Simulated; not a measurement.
Ionisation ladder of thallium, from Tl66+ to Tl80+. Each ion is in the ground configuration listed by NIST, and IE = E(next ion) - E(this ion), with E = 0 for the bare nucleus. Calculated with a radial shooting solver on a logarithmic mesh with Libxc functionals: non-relativistic Kohn-Sham, PBE, spin-polarised, spherical densities, point nucleus; open shells are filled with parallel spins first (spin-orbit coupling, left out, can overturn this in heavy ions); relativity is left out, which matters for an element this heavy.

species,configuration,E (hartree),"IE, Delta-SCF (eV)",-e(HOMO) (eV),HOMO,<r> HOMO (bohr),"IE, NIST (eV)",kind,error (eV)
Tl66+,[Ne] 3s2 3p3,-13850.2144,7436.7,7371.2,3p up,0.171,7570,theory,-133.3
Tl67+,[Ne] 3s2 3p2,-13576.9212,7566.8,7502.0,3p up,0.171,8260,theory,-693.2
Tl68+,[Ne] 3s2 3p1,-13298.8458,7694.8,7631.3,3p up,0.170,8420,theory,-725.2
Tl69+,[Ne] 3s2,-13016.0683,7959.5,7903.1,3s,0.180,8730,theory,-770.5
Tl70+,[Ne] 3s1,-12723.5616,8094.2,8037.5,3s up,0.180,8880,theory,-785.8
Tl71+,[Ne],-12426.1057,18825.5,18653.3,2p,0.0652,19070,theory,-244.5
Tl72+,[He] 2s2 2p5,-11734.2812,19167.6,18997.3,2p down,0.0649,19440,theory,-272.4
Tl73+,[He] 2s2 2p4,-11029.8831,19503.1,19337.0,2p down,0.0646,19840,theory,-336.9
Tl74+,[He] 2s2 2p3,-10313.1559,19958.8,19782.3,2p up,0.0642,20210,theory,-251.2
Tl75+,[He] 2s2 2p2,-9579.6818,20309,20135,2p up,0.0638,22780,theory,-2470.5
Tl76+,[He] 2s2 2p1,-8833.3228,20653,20483,2p up,0.0636,23250,theory,-2596.9
Tl77+,[He] 2s2,-8074.3359,21129,21003,2s,0.0755,23850,theory,-2721.5
Tl78+,[He] 2s1,-7297.8771,21453,21327,2s up,0.0752,24234.1,theory,-2780.9
Tl79+,[He],-6509.4859,87879,87379,1s,0.0186,96783.2,theory,-8903.7
Tl80+,1s1,-3279.9754,89253,88749,1s up,0.0185,98592.1,theory,-9339.4

Reference values: NIST Atomic Spectra Database (exp. = measured, semi-emp. = semi-empirical, theory = theoretical value adopted there). The ionisation energy per charge of the ion left behind rises most, in proportion, at Tl79+ ([He]), from 271.56 to 1098.5 eV. Relativity is left out here, which matters for elements this heavy. Open shells are spherical and high-spin; term and fine-structure splittings are not resolved.

Timing: 15 timed runs behind this needed 0.03 to 0.09 s of wall time each (median 0.06 s), on one thread (processor not recorded).
